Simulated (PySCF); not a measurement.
From one molecule to another.

First species: C2H12SSi4.
SMILES: `CS[Si@H]1[SiH2][Si@H](C)[SiH2]1`

Second species: C6H8O3Si.
SMILES: `C[SiH2]c1ccc(C(=O)O)o1`

Levels: PBE0/pcSseg-1 for dipole moment, HOMO energy, LUMO energy and HOMO–LUMO gap; GFN2-xTB for rotational constant A and rotational constant C. Geometries: GFN2-xTB. Each structure is a single optimised conformer of the isolated species, non-relativistic unless stated; the electronic structure was computed with PySCF and density fitting.

The conformers computed, where there is a choice (atom-mapped SMILES and torsion angles):
- `[CH3:1][S:2][Si@H:3]1[SiH2:4][Si@H:5]([CH3:6])[SiH2:7]1`: C1–S2–Si3–Si4 67°
- `[CH3:1][SiH2:2][c:3]1[cH:4][cH:5][c:6]([C:7](=[O:8])[OH:9])[o:10]1`: C1–Si2–C3–C4 -44°, C5–C6–C7–O8 -1°, H–O9–C7–C6 180°

Values for the first species:

- Dipole moment: 1.76 D
- HOMO energy: -6.56 eV
- LUMO energy: -1.64 eV
- HOMO–LUMO gap: 4.92 eV
- Rotational constant A: 1.826 GHz
- Rotational constant C: 0.505 GHz

Problem. Estimate the same properties for the second species, and the change in each.

Solution. 
```tsv
property	first	second	second less first
dipole moment	1.76 D	2.58 D	+0.82 D
HOMO energy	-6.56 eV	-7.08 eV	-0.52 eV
LUMO energy	-1.64 eV	-1.44 eV	+0.20 eV
HOMO–LUMO gap	4.92 eV	5.64 eV	+0.72 eV
rotational constant A	1.826 GHz	3.068 GHz	+1.242 GHz
rotational constant C	0.505 GHz	0.493 GHz	-0.012 GHz
```

On the first: A dipole of 1.76 D is allowed in C1, and pure rotational transitions are dipole-allowed. The dipole matches unit charges of opposite sign 0.37 Å apart (1 e·Å = 4.8032 D).

On the second: A dipole of 2.58 D is allowed in C1, and pure rotational transitions are dipole-allowed. The dipole equals about 8.6 × 10⁻³⁰ C·m (1 D = 3.33564 × 10⁻³⁰ C·m).

Timing: of two timed runs behind this (PBE0/pcSseg-1 NMR shielding; inputs of 18 to 19 atoms), the shorter took 73 s of wall time and the longer 79 s, on one thread of Arm Neoverse N1. The hosts were shared with other jobs, which can slow a run.
